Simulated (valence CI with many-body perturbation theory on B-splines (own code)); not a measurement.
## Bk65+: one-electron terms

Computed by valence CI with perturbative core correlation (CI+MBPT): four valence electrons over a frozen Dirac-Fock core [Ar] 3d10, a basis of 11 s, 11 p, 10 d, 8 f, 5 g, 2 h functions for each j, with the one-electron correlation potential Σ1, the two-electron term Σ2, the three-electron term Σ3, Breit, model QED; selected CI, second order for the rest, scaled by the run's own slope (own B-spline code, finite nucleus).

The last digits are not significant, and no measured levels were compared; by estimate large intervals hold to a few tenths of a per cent, small ones and those within an open d or f shell to about a per cent. Among the levels kept, up to 570 cm⁻¹ of a level comes from second order outside the variational space, and about a tenth of that is noise between levels of different J, which matters for small intervals.

These are the spectroscopic orbitals of the CI (the correlating ones are not listed), shaped by the core and the other valence electrons. h is the expectation value of the core's Dirac-Fock operator, without the valence repulsion; Σ1 is computed up to l = 3 at one energy for each symmetry, that of its lowest orbital but kept below the first core excitation, so for empty shells it is not the orbital's own correlation shift; Breit and QED include the response of the core.

```tsv
Orbital	h (hartree)	Σ1 (cm⁻¹)	Breit (cm⁻¹)	QED (cm⁻¹)	⟨r⟩ (bohr)
4s1/2	-197.43	-17438	47156	35737	0.2656
5s1/2	-118.92	-6402	21214	16634	0.4427
6s1/2	-79.433	-3133	11105	8959	0.6663
7s1/2	-56.794	-1794	6624	5387	0.9348
8s1/2	-42.614	-1130	4270	3489	1.249
9s1/2	-33.15	-760	2914	2388	1.608
4p1/2	-191.46	-19182	73662	5512	0.2601
5p1/2	-115.98	-7088	33516	2583	0.4408
6p1/2	-77.796	-3515	17657	1412	0.6671
7p1/2	-55.791	-2027	10613	856	0.9384
8p1/2	-41.958	-1282	6876	557	1.255
9p1/2	-32.697	-865	4709	383	1.617
4p3/2	-175.47	-14534	36602	6838	0.2857
5p3/2	-108.35	-5888	17140	3273	0.4734
6p3/2	-73.571	-3040	10720	1818	0.7066
7p3/2	-53.209	-1792	6533	1114	0.9851
8p3/2	-40.266	-1151	4275	731	1.309
9p3/2	-31.529	-784	2950	506	1.678
4d3/2	-166.94	-17713	32285	-1095	0.2713
5d3/2	-104.22	-6911	15280	-457	0.4642
6d3/2	-71.263	-3538	8445	-237	0.7018
7d3/2	-51.791	-2080	5167	-139	0.9848
8d3/2	-39.332	-1333	3391	-88.9	1.313
4d5/2	-163.71	-15955	20786	437	0.2779
5d5/2	-102.63	-6219	9437	274	0.4723
6d5/2	-70.363	-3186	5259	171	0.7115
7d5/2	-51.232	-1875	3187	112	0.9962
8d5/2	-38.962	-1204	2080	76.5	1.326
4f5/2	-154.9	-16668	15040	-1109	0.2474
5f5/2	-98.658	-5479	6346	-523	0.4475
6f5/2	-68.195	-2752	3313	-292	0.6915
7f5/2	-49.913	-1623	1976	-180	0.9806
4f7/2	-153.89	-15347	7263	-402	0.2503
5f7/2	-98.105	-5081	3142	-167	0.4509
6f7/2	-67.869	-2572	1702	-87.9	0.6955
7f7/2	-49.705	-1525	1030	-52.4	0.9852
5g7/2	-95.905		871	-150	0.4055
6g7/2	-66.644		691	-101	0.6524
7g7/2	-48.952		476	-67.9	0.9447
5g9/2	-95.658		150	15.8	0.4072
6g9/2	-66.498		121	-3.3	0.6543
7g9/2	-48.86		79.5	-5.9	0.9470
6h9/2	-66.239				0.5859
6h11/2	-66.146				0.5872
```

Among the shells of the start configuration 4s2 4p2, Σ1 is largest in size for 4p1/2, where it is 0.046 % of h.

Lowest root of each symmetry, sizes in configuration state functions:

| J | Parity | Roots | Reference | Variational | Second order | Change by selected CI (cm⁻¹) | Change by second order (cm⁻¹) |
| --- | --- | --- | --- | --- | --- | --- | --- |
| 0 | even | 11 | 43 | 20307 | 50230 | -8397 | 0 |
| 1 | even | 16 | 88 | 31996 | 205374 | -7282 | -27 |
| 2 | even | 25 | 127 | 31998 | 366258 | -7851 | -104 |
| 3 | even | 16 | 108 | 31996 | 366170 | -9544 | -158 |
| 4 | even | 11 | 91 | 31999 | 352767 | -14411 | -153 |
| 5 | even | 3 | 52 | 29163 | 252004 | -7762 | -23 |
| 0 | odd | 8 | 43 | 22439 | 72949 | -6825 | -2 |
| 1 | odd | 22 | 114 | 31997 | 279495 | -7773 | -74 |
| 2 | odd | 29 | 145 | 31993 | 416940 | -6555 | -166 |
| 3 | odd | 26 | 140 | 31993 | 472821 | -11530 | -251 |
| 4 | odd | 18 | 113 | 31996 | 453602 | -9607 | -250 |
| 5 | odd | 8 | 76 | 31992 | 386451 | -13262 | -184 |
| 6 | odd | 2 | 41 | 25956 | 227225 | -12678 | -26 |

Run time: the run behind this needed 2.8 min of wall time on one thread of Arm Neoverse V1. The host was shared with other jobs, which can slow a run.
